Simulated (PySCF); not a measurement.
C2HCl2, charge +1, singlet, at a GFN2-xTB geometry (a state made from the parent by changing its charge).

Here is a job for PySCF.
```python
from pyscf import gto, scf, dft

mol = gto.M(
    atom='''
Cl    2.053182   -0.566584    0.151977
C     0.513949   -0.402768    0.063516
C    -0.767084   -0.360045   -0.000968
Cl   -1.889097    0.914468   -0.178212
H    -1.270631   -1.337155    0.070711
''',
    basis='6-31g*',
    charge=1,
    spin=0,
    verbose=4,
)

mf = dft.RKS(mol)
mf.xc = 'm062x'
mf.kernel()
mf.analyze()
```

### Question
What does this run give for the HOMO energy, total energy, number of basis functions, HOMO-LUMO gap, nuclear repulsion energy?

### Answer

```
Quantity                            Value
-------------------------  --------------
HOMO energy                     -15.10 eV
total energy               -996.661405 Ha
number of basis functions              66
HOMO-LUMO gap                     5.72 eV
nuclear repulsion energy      167.0818 Eh
```
